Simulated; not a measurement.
A set of 12 reactions (isomerisation), with CCSD(T)/CBS values in kJ/mol:

| reaction | ΔE |
| --- | --- |
| `CN1B[SiH]1C` → `C=C([SiH3])BN` | -44.7 |
| `CN[SiH](C)F` → `CC(F)[SiH2]N` | 227.0 |
| `OBCF` → `OCBF` | -4.8 |
| `[CH3][Zn][CH2]Cl` → `C[CH](Cl)[ZnH]` | 31.4 |
| `O[SiH2][SiH]1CO1` → `O=CO[SiH2][SiH3]` | -20.1 |
| `CS[Si]O[SiH3]` → `SC1O[SiH2][SiH2]1` | 225.5 |
| `C[C@]1(Cl)[SiH2][C@@H]1F` → `C/C(Cl)=C(\F)[SiH3]` | -70.2 |
| `NCCC=O` → `CNC(C)=O` | -85.1 |
| `CC=C=CC` → `C1C[C@H]2C[C@@H]12` | 15.9 |
| `OC1(F)COC1` → `OC1(O)CC1F` | -1.9 |
| `[NH2][GeH2][CH2]F` → `[CH3][GeH]([NH2])[F]` | -204.5 |
| `CC1O/C1=C/F` → `COC1=C(F)C1` | 122.0 |

Gas-phase electronic energies from the program, PBE0-D4/def2-TZVP geometries. CBS: MP2 limit from def2 TZ/QZ plus the TZ coupled-cluster correction, frozen cores. This one scheme is used for every species. Double bonds are as drawn, so ΔE can hold a change between cis and trans. Functionals use def2-TZVPP. B3LYP here is the variant with VWN-RPA as its local correlation; programs differ in this. For Ge outer-core shells are correlated without core-valence functions, which leaves a few kJ/mol of doubt a bond. Scalar relativity is left out up to krypton. Each species was taken in one conformer, which may not be the lowest.

Q: Give the mean, mean absolute and largest difference (level minus CCSD(T)/CBS, kJ/mol) for: PBE-D4, r2SCAN-D4, B3LYP-D4, ωB97M-V, r2SCAN, PBE0, B3LYP, HF/def2-TZVPP, CCSD/def2-TZVPP, HF/def2-QZVPP, SCS-MP2/def2-QZVPP, HF/CBS(def2), MP2/CBS(def2), CCSD/CBS(def2). (Best estimate.)

A: Computed: 
| level | mean | mean absolute | largest |
| --- | --- | --- | --- |
| PBE-D4 | -2.2 | 9.1 | -20.5 |
| r2SCAN-D4 | -1.8 | 6.3 | -18.9 |
| B3LYP-D4 | -0.5 | 8.8 | 28.5 |
| ωB97M-V | -0.8 | 4.2 | -6.7 |
| r2SCAN | -1.6 | 6.3 | -18.8 |
| PBE0 | -2.6 | 8.9 | 18.8 |
| B3LYP | 0.9 | 9.2 | 34.3 |
| HF/def2-TZVPP | -4.2 | 15.0 | -47.1 |
| CCSD/def2-TZVPP | -1.1 | 2.9 | -10.9 |
| HF/def2-QZVPP | -3.8 | 15.0 | -45.3 |
| SCS-MP2/def2-QZVPP | -0.7 | 2.7 | -6.5 |
| HF/CBS(def2) | -3.7 | 15.0 | -45.1 |
| MP2/CBS(def2) | -0.5 | 7.3 | -18.3 |
| CCSD/CBS(def2) | 0.2 | 1.0 | 3.7 |

The largest T1 diagnostic in the set is 0.016, for `O=CO[SiH2][SiH3]` (customary mark 0.02).

CCSD(T)/CBS is a level of theory with its own doubt, and the functionals carry their triple-zeta basis error, so these figures describe this set and don't rank the functionals.

Wall-clock times of runs on species here (8 to 13 atoms): PBE-D4/def2-TZVPP single point (24 runs), 1.5 to 3.9 s each on 2 to 4 threads, plus one NVIDIA H100 GPU for 2 of the runs; r2SCAN-D4/def2-TZVPP single point (24 runs), 2.5 to 7.5 s each on 2 to 4 threads, plus one NVIDIA H100 GPU for 2 of the runs; MP2/def2-QZVPP single point (21 runs), 4 to 46 s each on 2 to 4 threads, plus one NVIDIA H100 GPU for 2 of the runs; CCSD(T)/def2-TZVPP single point (22 runs), 1.6 s to 5.2 min each on 2 to 4 threads, plus one NVIDIA H100 GPU for 3 of the runs. They ran on various AMD EPYC, Arm Neoverse and Intel Xeon processors. The hosts and some GPUs were shared with other jobs. The program was a development build.
